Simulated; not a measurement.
Results of a calculation; reference values are marked as such.
Fr2+, configuration [Hg] 6p5.

Level of theory: scalar-relativistic Kohn-Sham, PBEsol, spin-unpolarised, spherical densities, finite nucleus; Fermi nuclear charge, rms radius 5.6951 fm; hard spherical wall at 2 bohr (a radial shooting solver on a logarithmic mesh with Libxc functionals).

Energy parts (eV):
part                       energy
total                  -659164.91
kinetic                 760749.79
electron-nucleus      -1661470.39
Hartree                 253128.40
exchange-correlation    -11572.70

Orbitals (lengths in bohr, moments of r in powers of bohr; r(max) is where P^2 peaks):
| orbital | occ. | eigenvalue (eV) | r(max) |
|---|---|---|---|
| 1s | 2 | -101220.1 | 0.008958 |
| 2s | 2 | -18477.91 | 0.05255 |
| 2p | 6 | -15621.50 | 0.04427 |
| 3s | 2 | -4522.086 | 0.1484 |
| 3p | 6 | -3716.733 | 0.1498 |
| 3d | 10 | -2954.801 | 0.1222 |
| 4s | 2 | -1059.712 | 0.3319 |
| 4p | 6 | -796.3578 | 0.3523 |
| 4d | 10 | -510.3167 | 0.3567 |
| 4f | 14 | -199.7035 | 0.3150 |
| 5s | 2 | -185.3079 | 0.7097 |
| 5p | 6 | -109.7825 | 0.7933 |
| 5d | 10 | -25.3465 | 0.9281 |
| 5f | 0 | 58.6617 | 1.184 |
| 6s | 2 | 26.1560 | 1.378 |
| 6p | 5 | 66.3314 | 1.452 |
| 6d | 0 | 126.4577 | 1.525 |
| 7s | 0 | 248.4790 | 1.661 |

The highest occupied level is 6p at 66.331 eV. The configuration is held as typed, so some empty levels lie below it. Summed over all electrons, <r^2> = 35.70 bohr^2, which gives a Langevin (diamagnetic) susceptibility term of -28.3 x 10^-6 cm^3/mol. The density falls to 0.001 e/bohr^3 at r = 1.98 bohr. The pressure on the wall is 26500 GPa.

The calculation behind this took 0.15 s of wall time on one thread (processor not recorded).
